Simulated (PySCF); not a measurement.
# U²⁺: ionisation energy

U²⁺ [Rn] 5f4 (high-spin determinant) → U³⁺ [Rn] 5f3 (high-spin determinant), as a difference of total energies. Calculation: PySCF 2.14, in cc-pVDZ-X2C; the spin-free X2C one-electron Hamiltonian (Gaussian nucleus). Correlated levels: valence: [Xe] 4f14 5d10 frozen; valence and next inner shell: [Kr] 4d10 4f14 frozen. The calculations carry no spin-orbit coupling.

| method | ionisation energy (eV) |
| --- | --- |
| UHF | 17.136 |
| LDA | 20.161 |
| PBE | 19.946 |
| PBE0 | 19.517 |
| r2SCAN | 19.621 |
| MP2 (valence) | 18.649 |
| SCS-MP2 (valence) | 18.224 |
| MP2 (valence and next inner shell) | 18.782 |
| SCS-MP2 (valence and next inner shell) | 18.339 |

**Question.** How much does correlation contribute at MP2 (valence and next inner shell)?

**Answer.** 18.782 − (17.136) = 1.646 eV, measured against UHF.

A first-order spin-orbit estimate (lowest level to lowest level, LS coupling) adds -0.093 eV.

Errors of the correlated levels include the incompleteness of this basis and the frozen core.

One determinant can mix LS terms or lose the atom's symmetry, so its energy needn't be that of a pure term.

For comparison: 19.8 ± 0.3 eV (measured; NIST Atomic Spectra Database, ionization energies).
